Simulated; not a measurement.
Program: an electronic-structure code. Geometries: PBE0-D4/def2-TZVP. ΔE: electronic, gas phase. CBS: MP2 limit from def2 TZ/QZ plus the TZ coupled-cluster correction, frozen cores. DFT in def2-TZVPP. B3LYP here is the variant with VWN-RPA as its local correlation; programs differ in this. One conformer a species, not always the lowest.

Consider the formal exchange of groups at the Si–Cl bond: `CCC[SiH2]Cl` + `COC(C)S` → `CCC[SiH2]S` + `COC(C)Cl`.

`CCC[SiH2]Cl`:

Z-matrix (Å, degrees):
```
C
C 1 1.519
H 1 1.094 2 111.1
H 1 1.094 2 111.0 3 -119.6
H 1 1.093 2 111.4 3 120.2
C 2 1.526 1 112.7 3 59.9
H 2 1.096 1 109.5 3 -62.3
H 2 1.095 1 109.6 3 -178.1
Si 6 1.863 2 114.6 1 -179.6
H 6 1.096 2 110.4 1 58.0
H 6 1.098 2 110.3 1 -58.9
Cl 9 2.064 6 109.8 2 -60.7
H 9 1.485 6 111.4 2 57.5
H 9 1.484 6 111.6 2 -179.5
```

`COC(C)S`:

Z-matrix (Å, degrees):
```
C
O 1 1.406
H 1 1.095 2 111.2
H 1 1.098 2 111.1 3 -121.4
H 1 1.089 2 107.0 3 119.6
C 2 1.392 1 114.5 3 62.2
S 6 1.836 2 113.7 1 -67.4
C 6 1.509 2 107.8 1 167.8
H 6 1.101 2 110.3 1 47.1
H 7 1.343 6 95.5 2 -69.9
H 8 1.092 6 110.1 2 61.1
H 8 1.089 6 110.6 2 -178.6
H 8 1.092 6 109.7 2 -57.9
```

`CCC[SiH2]S`:

Cartesian coordinates in Å:
```
C -1.452 -1.633 -0.414
C -0.188 -0.842 -0.122
C -0.467 0.614 0.237
Si 1.059 1.612 0.654
S 2.463 1.704 -0.965
H -2.004 -1.192 -1.248
H -1.225 -2.670 -0.674
H -2.118 -1.643 0.453
H 0.362 -1.323 0.696
H 0.472 -0.879 -0.996
H -1.137 0.668 1.106
H -0.990 1.114 -0.586
H 0.717 3.034 0.913
H 1.723 1.035 1.855
H 2.783 0.401 -0.909
```

`COC(C)Cl`:

Z-matrix (Å, degrees):
```
C
O 1 1.411
H 1 1.089 2 106.8
H 1 1.097 2 110.9 3 -119.1
H 1 1.094 2 110.9 3 119.4
C 2 1.366 1 114.8 3 174.4
Cl 6 1.837 2 111.2 1 69.1
C 6 1.501 2 109.5 1 -170.5
H 6 1.096 2 111.5 1 -45.0
H 8 1.092 6 109.1 2 61.0
H 8 1.089 6 110.5 2 -178.8
H 8 1.090 6 109.9 2 -58.3
```

```tsv
level	ΔE (kJ/mol)	difference from CCSD(T)/CBS
r2SCAN-D4	35.6	-4.4
B3LYP-D4	37.6	-2.4
ωB97X-V	39.4	-0.6
ωB97M-V	39.9	-0.1
B2PLYP	38.8	-1.2
r2SCAN	35.6	-4.4
PBE0	36.0	-4.0
HF/def2-QZVPP	42.5	2.5
SCS-MP2/def2-QZVPP	42.3	2.3
MP2/CBS(def2)	42.6	2.6
CCSD(T)/CBS	40.0	0
```

Largest T1 diagnostic among the species: 0.011.

From PBE to PBE0 (25 % exact exchange), in def2-TZVPP and without D4, ΔE moves by +3.1 kJ/mol.

CCSD(T)/CBS has its own doubt, a few kJ/mol and more with outer-core shells, so smaller differences from it don't rank the levels.

Wall times of runs on species here (12 to 15 atoms): PBE0-D4/def2-TZVPP single point (4 runs), 2 to 4.4 s each on 2 to 4 threads, plus one NVIDIA H100 GPU for one of the runs; B97M-V/def2-TZVPP single point (2 runs), 7 to 9.5 s each on 4 threads; PBE0-D4/def2-TZVP relaxation (4 runs), 12 to 38 s each on 2 to 4 threads, plus one NVIDIA H100 GPU for one of the runs; CCSD(T)/def2-TZVPP single point (4 runs), 4.2 s to 13 min each on 2 to 4 threads, plus one NVIDIA H100 GPU for one of the runs. They ran on various AMD EPYC and Arm Neoverse processors (where recorded). Some hosts and some GPUs were shared, and the program was a development build.
